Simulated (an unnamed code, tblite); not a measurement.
Cost and result up the ladder for Cd₅Te₄I₂, a halide-capped cluster cut from zinc blende CdTe (2 I on the cations) (11 atoms). Charge 0, multiplicity 1. Geometry: PBE-D4/def2-SVP.

Cartesian coordinates in Å:
```
Cd 2.509 0.730 1.707
Cd 0.436 3.056 -0.026
Cd 1.934 0.491 -1.603
Cd 0.217 -2.189 0.912
Cd -2.085 0.408 -1.091
Te 3.171 2.587 -0.261
Te 1.564 -1.246 3.125
Te -2.170 2.945 -0.008
Te 0.075 -1.368 -1.879
I -1.430 -4.311 0.830
I -4.221 -1.103 -1.706
```

The unnamed code on 2 threads of AMD EPYC 7R13 on a shared host and a share (18 GiB) of an NVIDIA H100 80GB HBM3; xTB runs through tblite. Times are rough, summed over both states, and most runs start from the orbitals of an earlier one. PBE0-D4/def2-TZVP serves as the yardstick here, not as an exact answer. The other state is a triplet.

In the def2 sets Cd, I, Te take a core potential; there is no spin–orbit coupling. The xTB rows come from tblite. Single mean-field runs in def2-TZVP are fitted with def2-universal-jkfit. HOMO above LUMO, or a gap near zero within one spin, warns that the state may not be the lowest or that an electron is smeared out.

xTB has no spin-polarisation term.

```json
{"level": "GFN1-xTB", "functions": "74"}
{"level": "GFN2-xTB", "functions": "74"}
{"level": "PBE-D4/def2-TZVP", "functions": "500", "wall time": "22 s"}
{"level": "PBE0-D4/def2-TZVP (with forces)", "functions": "500", "wall time": "29 s"}
```

Q: Estimate what each level gives for the vertical triplet (eV).

A: 
| level | vertical triplet (eV) | difference from PBE0-D4/def2-TZVP (eV) | remarks |
| --- | --- | --- | --- |
| GFN1-xTB | 2.71 | 0.30 | – |
| GFN2-xTB | 3.32 | 0.90 | – |
| PBE-D4/def2-TZVP | 1.89 | -0.52 | gap within one spin near zero (triplet) |
| PBE0-D4/def2-TZVP (with forces) | 2.41 | 0.00 | – |
